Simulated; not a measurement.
Reactions of `[OH][Y]([OH])[Cl]`.

Program: an electronic-structure code. Geometries: PBE0-D4/def2-TZVP. ΔE: electronic, gas phase. CCSD(T)/CBS adds triple-zeta CCSD(T) − MP2 to the extrapolated MP2 energy (def2 sets, frozen cores). This one scheme is used for every species. def2 core potentials past Kr. For Ge, In, Y outer-core shells are correlated without core-valence functions, which leaves a few kJ/mol of doubt a bond. Scalar relativity is left out up to krypton. One conformer a species, not always the lowest. Close contacts that the SMILES don't draw, and that count in the energies: Cl···Al 2.59 Å in `[OH][Al]([F])[CH2]Cl`.

Question: Order these by ΔE at CCSD(T)/CBS, lowest first. (Estimate.)
A. `[OH][Y]([OH])[Cl]` + `CO[Si](O)([SiH3])Cl` → `C[O][Y]([OH])[OH]` + `O[Si]([SiH3])(Cl)Cl`
B. `[OH][Y]([OH])[Cl]` + `[F][In]([Cl])[N]([SiH3])[SiH3]` → `[OH][Y]([OH])[F]` + `[SiH3][N]([SiH3])[In]([Cl])[Cl]`
C. `[OH][Y]([OH])[Cl]` + `CB(N)O` → `[OH][Y]([OH])[OH]` + `CB(N)Cl`
D. `[OH][Y]([OH])[Cl]` + `C[CH2][Al]([OH])[F]` → `[CH3][Y]([OH])[OH]` + `[OH][Al]([F])[CH2]Cl`
E. `[OH][Y]([OH])[Cl]` + `COB(Cl)OC` → `[OH][Y]([Cl])[Cl]` + `COB(O)OC`
F. `[OH][Y]([OH])[Cl]` + `[CH3][Ge][Cl]` → `[OH][Y]([Cl])[Cl]` + `[CH3][Ge][OH]`

Answer: E (-21.7 kcal/mol), B (-12.1 kcal/mol), F (-3.0 kcal/mol), A (+17.6 kcal/mol), C (+20.7 kcal/mol), D (+66.9 kcal/mol).

Largest T1 diagnostic: 0.015, for `[F][In]([Cl])[N]([SiH3])[SiH3]`.

Wall-clock times of runs on species here: PBE0-D4/def2-TZVP vibrational analysis (17 runs), 37 s to 3.7 min each. They ran on 2 to 4 threads of various AMD EPYC, Arm Neoverse and Intel Xeon processors (where recorded), plus one NVIDIA H100 GPU for 2 of the runs. Some shared hosts and GPUs; development build.
